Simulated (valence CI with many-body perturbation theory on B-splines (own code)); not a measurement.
# Energy levels of At XXXVI

Computed by valence CI with perturbative core correlation (CI+MBPT): four valence electrons over a frozen Dirac-Fock core [Kr] 4d10, a basis of 8 s, 8 p, 9 d, 9 f, 6 g, 3 h, 2 i functions for each j, with the one-electron correlation potential Σ1 (screened to all orders), the two-electron term Σ2, the three-electron term Σ3, Breit, model QED; selected single and double excitations, second order for the rest (own B-spline code, finite nucleus).

No measured spectrum was set against this ion. As an estimate, large intervals hold to a few tenths of a per cent, small ones and those within an open d or f shell to about a per cent. Core correlation moves these levels by up to 6200 cm⁻¹, and in measured spectra 5 to 20 % of such shifts remained as error; rates that hang on mixing are uncertain with them. Only levels of the ground parity were solved; by the run's estimate the other parity begins above the list, which can be wrong where configurations are misplaced.

Levels 46 to 64 of 64, with energies above the lowest level, (4f5/2^4) J=4. "Leading %" is the weight of the configuration and term that name the level; weights of strongly mixed levels are sums over their largest components and can fall short. In the jj column 3d3/2^4 stands for four electrons in 3d with j = 3/2. Lifetimes count E1, E2, E3, M1 and M2 decay at the calculated energies, and are blank where another channel may lead or the interval is too uncertain; long ones can be off by a factor of two.

```
No.  Configuration  Term  J  E (cm⁻¹)  Leading %  Lifetime      g              Leading jj
 46            4f⁴    ³H  4    212210         52    164 μs  0.976  4f5/2^2 4f7/2^2 (66 %)
 47            4f⁴    ³G  4    216240         45    103 μs  1.079  4f5/2^2 4f7/2^2 (51 %)
 48            4f⁴    ³F  3    216550         49    175 μs  1.021  4f5/2^2 4f7/2^2 (68 %)
 49            4f⁴    ³H  5    217080         58    254 μs  1.073  4f5/2^2 4f7/2^2 (80 %)
 50            4f⁴    ³I  5    220750         37    151 μs  1.027  4f5/2^2 4f7/2^2 (42 %)
 51            4f⁴    ³F  2    227980         44   98.8 μs  1.045  4f5/2^2 4f7/2^2 (50 %)
 52            4f⁴    ³G  3    230690         38    144 μs  1.064  4f5/2^2 4f7/2^2 (60 %)
 53            4f⁴    ³D  1    234610         55   65.0 μs  0.779    4f5/2 4f7/2^3 (97 %)
 54            4f⁴    ³L  9    235560         68    150 μs  1.075    4f5/2 4f7/2^3 (99 %)
 55            4f⁴    ⁵D  0    237210         46   56.4 μs         4f5/2^2 4f7/2^2 (82 %)
 56            4f⁴    ³F  3    237580         50   89.8 μs  1.148    4f5/2 4f7/2^3 (84 %)
 57            4f⁴    ¹L  8    237750         51    592 μs  1.056  4f5/2^2 4f7/2^2 (97 %)
 58            4f⁴    ³F  2    240240         42    108 μs  1.090    4f5/2 4f7/2^3 (57 %)
 59            4f⁴    ³G  4    240840         56   90.8 μs  1.016  4f5/2^2 4f7/2^2 (51 %)
 60            4f⁴    ³H  6    241210         50    139 μs  1.081    4f5/2 4f7/2^3 (63 %)
 61            4f⁴    ³K  7    242370         68    338 μs  1.051  4f5/2^2 4f7/2^2 (95 %)
 62            4f⁴    ³H  5    246910         40   72.2 μs  1.027  4f5/2^2 4f7/2^2 (50 %)
 63            4f⁴    ³G  5    249200         43    132 μs  1.100    4f5/2 4f7/2^3 (56 %)
 64            4f⁴    ¹G  4    249940         36    117 μs  1.043    4f5/2 4f7/2^3 (54 %)
```

Where two levels of one J and parity lie close, their mixing, g and order are uncertain.

Timing: the calculation behind this took 8.2 min of wall time on one thread of AMD EPYC 7571. The host was shared with other jobs.
